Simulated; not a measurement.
Reactions of CdH4OSSi, SMILES `[SiH3][O][Cd][SH]`.

Computed with an electronic-structure code on PBE0-D4/def2-TZVP structures; ΔE is electronic, products minus reactants. CCSD(T)/CBS adds triple-zeta CCSD(T) − MP2 to the extrapolated MP2 energy (def2 sets, frozen cores). This one scheme is used for every species, atoms too. For atomizations the MP2-based limit and the directly extrapolated one differ by several kJ/mol either way, and by 10 to 25 for some Ge, Se and Sn compounds, so smaller differences from it don't rank the levels. DFT in def2-TZVPP. No spin–orbit coupling; open shells (•) take unrestricted orbitals. Spin–orbit coupling would lower the free atoms: a little for O, S, Si. def2 core potentials past Kr. For Cd outer-core shells are correlated without core-valence functions, so the limit isn't a true one: a few kJ/mol of doubt a bond, and 10 to 20 or more in all where bonds break to atoms. Each species was taken in one conformer, which may not be the lowest.

```json
{"reaction": "`[SiH3][O][Cd][SH]` + `[CH3][Al]([OH])[F]` → `[OH][Al]([F])[CH2][SiH3]` + `[OH][Cd][SH]`", "PBE0-D4 (kcal/mol)": "22.0", "CCSD(T)/CBS(def2) (kcal/mol)": "23.7"}
{"reaction": "`[SiH3][O][Cd][SH]` → Cd (atom) + 4 H• + O• + S• + Si•", "PBE0-D4 (kcal/mol)": "528.5", "CCSD(T)/CBS(def2) (kcal/mol)": "540.5"}
{"reaction": "`[SiH3][O][Cd][SH]` + `CBF` → `[CH3][Cd][SH]` + `FBO[SiH3]`", "PBE0-D4 (kcal/mol)": "-23.0", "CCSD(T)/CBS(def2) (kcal/mol)": "-22.4"}
{"reaction": "`[SiH3][O][Cd][SH]` + `N=C(O)F` → `O/C(F)=N/[SiH3]` + `[OH][Cd][SH]`", "PBE0-D4 (kcal/mol)": "12.9", "CCSD(T)/CBS(def2) (kcal/mol)": "13.9"}
{"reaction": "`[SiH3][O][Cd][SH]` + `NB(Cl)O[SiH3]` → `[SiH3][O][Cd][Cl]` + `NB(S)O[SiH3]`", "PBE0-D4 (kcal/mol)": "0.8", "CCSD(T)/CBS(def2) (kcal/mol)": "0.5"}
{"reaction": "`[SiH3][O][Cd][SH]` + silanol → `[SiH3][O][Cd][O][SiH3]` + H₂S", "PBE0-D4 (kcal/mol)": "18.3", "CCSD(T)/CBS(def2) (kcal/mol)": "16.8"}
{"reaction": "`[SiH3][O][Cd][SH]` + H₂O → `[OH][Cd][SH]` + silanol", "PBE0-D4 (kcal/mol)": "5.5", "CCSD(T)/CBS(def2) (kcal/mol)": "6.1"}
{"reaction": "`[SiH3][O][Cd][SH]` + H–F → `[F][Cd][O][SiH3]` + H₂S", "PBE0-D4 (kcal/mol)": "16.4", "CCSD(T)/CBS(def2) (kcal/mol)": "16.1"}
{"reaction": "`[SiH3][O][Cd][SH]` + dimethylamine → `C[N](C)[Cd][SH]` + silanol", "PBE0-D4 (kcal/mol)": "11.9", "CCSD(T)/CBS(def2) (kcal/mol)": "12.5"}
{"reaction": "`[SiH3][O][Cd][SH]` + `Cl[SiH2]N[SiH2]Cl` → `[SiH3]N([SiH2]Cl)[SiH2]Cl` + `[OH][Cd][SH]`", "PBE0-D4 (kcal/mol)": "13.7", "CCSD(T)/CBS(def2) (kcal/mol)": "14.2"}
```

Largest T1 diagnostic: 0.016, for `[F][Cd][O][SiH3]`.

Wall times of runs on species here (2 to 13 atoms): PBE0-D4/def2-TZVPP single point (22 runs), 0.15 to 4.8 s each on 2 to 4 threads, plus one NVIDIA H100 GPU for 3 of the runs; CCSD(T)/def2-TZVPP single point (22 runs), 0.25 s to 3.3 min each on 2 to 4 threads, plus one NVIDIA H100 GPU for 5 of the runs; PBE0-D4/def2-TZVP relaxation (22 runs), 0.6 s to 2.5 min each on 2 to 4 threads, plus one NVIDIA H100 GPU for 4 of the runs; PBE0-D4/def2-TZVP vibrational analysis (19 runs), 0.8 s to 2.6 min each on 2 to 4 threads, plus one NVIDIA H100 GPU for 2 of the runs. They ran on various AMD EPYC, Arm Neoverse and Intel Xeon processors (where recorded). Some hosts and some GPUs were shared, and the program was a development build.
